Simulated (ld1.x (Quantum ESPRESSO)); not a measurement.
# promethium (Pm): what ld1.x (Quantum ESPRESSO) 7.5 does with a changed input

Command:

```bash
ld1.x < Pm.in > Pm.out
```

Input:

```
&input
   title='Pm', zed=61., rel=2, dft='PW91', iswitch=3,
   config='[Xe] 4f5 5d0 6s2 6p0', rel_dist='average',
   nld=7, rlderiv=3.15, eminld=-5.0, emaxld=5.0, deld=0.02
 /
 &inputp
   pseudotype=3, tm=.true., lloc=-1, rcloc=1.85,
   nlcc=.true., rcore=0.45,
   file_pseudopw='Pm.UPF', file_wfcaegen='ae.wfc', file_wfcncgen='nc.wfc', file_beta='beta', file_chi='chi', file_wfcusgen='us.wfc'
 /
8
5S  1  0   2.00   0.00  1.95  2.10  0.0
6S  2  0   2.00   0.00  1.95  2.10  0.0
5P  2  1   6.00   0.00  2.20  2.75  0.0
6P  3  1   0.00   0.00  2.20  2.75  0.0
5D  3  2   0.00   0.00  2.55  2.90  0.0
5D  3  2   0.00   1.95  2.90  2.55  0.0
4F  4  3   5.00   0.00  0.65  0.80  0.0
4F  4  3   0.00   0.20  0.65  0.80  0.0
 &test
   configts(1)='4f5 5s2 5p6 5d0 6s2 6p0'
 /
```

This is an input that runs to its end, with one change: rcut and rcutus of 5D swapped. The unchanged file is no sound one. A Bessel basis up to 400 Ry misses an occupied level by 0.49 Ry, so cutoffs and ghosts were not judged. Its overlap operator is not positive definite in a basis up to 400 Ry (lowest eigenvalue p1/2 -0.23, p3/2 -0.14, d3/2 -0.33, d5/2 -0.28), so the file is unfit for use: the generalised eigenproblem breaks down once the basis is large enough, and its test numbers describe a broken file. The potential misses its own reference levels by up to 6.4 eV, so it is not fit for use.

**Question.** How does the run end?

**Answer.** The program refuses the input: "read_psconfig: rcut or rcutus is wrong".

```
Program LD1 v.7.5

 %%%%%%%%%%%%%%%%%%%%%%%%%%%%%%%%%%%%%%%%%%%%%%%%%%%%%%%%%%%%%%%%%%%%%%%%%%%%%%
     Error in routine read_psconfig (1):
     rcut or rcutus is wrong
 %%%%%%%%%%%%%%%%%%%%%%%%%%%%%%%%%%%%%%%%%%%%%%%%%%%%%%%%%%%%%%%%%%%%%%%%%%%%%%

     stopping ...
```
